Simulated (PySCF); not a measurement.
# The 26-electron isoelectronic series, spin-free X2C

Calculated with PySCF 2.14 from differences of total energies of unrestricted determinants, without spin-orbit coupling. Each ion has its own even-tempered basis scaled to its charge (17s13p7d4f3g for the first); frozen: [Ne]. Ionisation energies in eV.

| ion | configuration | UHF | LDA | PBE | PBE0 | r2SCAN | MP2 (outer shells) | NIST (with spin-orbit, Breit and QED) |
| --- | --- | --- | --- | --- | --- | --- | --- | --- |
| Np⁶⁷⁺ | [Ar] 3d8 (3F) | 8031.8 | 8030.3 | 8030.8 | 8031.6 | 8033.7 | 8033.3 | 7950 ± 40 (t) |
| Pu⁶⁸⁺ | [Ar] 3d8 (3F) | 8258.7 | 8257.1 | 8257.6 | 8258.4 | 8260.6 | 8260.2 | 8170 ± 50 (t) |
| Am⁶⁹⁺ | [Ar] 3d8 (3F) | 8488.7 | 8487.1 | 8487.6 | 8488.4 | 8490.6 | 8490.2 | 8390 ± 50 (t) |
| Cm⁷⁰⁺ | [Ar] 3d8 (3F) | 8722.0 | 8720.3 | 8720.8 | 8721.7 | 8723.9 | 8723.5 | 8620 ± 60 (t) |
| Bk⁷¹⁺ | [Ar] 3d8 (3F) | 8958.6 | 8956.8 | 8957.3 | 8958.2 | 8960.5 | 8960.1 | 8850 ± 60 (t) |
| Cf⁷²⁺ | [Ar] 3d8 (3F) | 9198.4 | 9196.5 | 9197.1 | 9198.0 | 9200.3 | 9199.9 | 9090 ± 70 (t) |
| Es⁷³⁺ | [Ar] 3d8 (3F) | 9441.5 | 9439.5 | 9440.1 | 9441.0 | 9443.4 | 9443.0 | 9330 ± 90 (t) |
| Md⁷⁵⁺ | [Ar] 3d8 (3F) | 9937.5 | 9935.4 | 9936.0 | 9937.0 | 9939.4 | 9939.0 | 9810 ± 100 (t) |
| No⁷⁶⁺ | [Ar] 3d8 (3F) | 10190.4 | 10188.3 | 10188.9 | 10189.9 | 10192.4 | 10192.0 | 10060 ± 110 (t) |

Q: Interpolate the row of Fm⁷⁴⁺.

A: configuration [Ar] 3d8 (3F); UHF 9687.9; LDA 9685.9; PBE 9686.5; PBE0 9687.4; r2SCAN 9689.8; MP2 (outer shells) 9689.4; NIST (with spin-orbit, Breit and QED) 9570 ± 90 (t).

Each ion has its own basis, so a series isn't perfectly smooth.

NIST values marked (s) are semi-empirical, (t) theoretical. Open shells are high-spin determinants of the terms that Hund's rules give; for the heavier ions, far from LS coupling, these are not the ground levels.

Spin-orbit coupling of the open shells is absent from the calculated values and included in NIST's; it grows fast with Z.
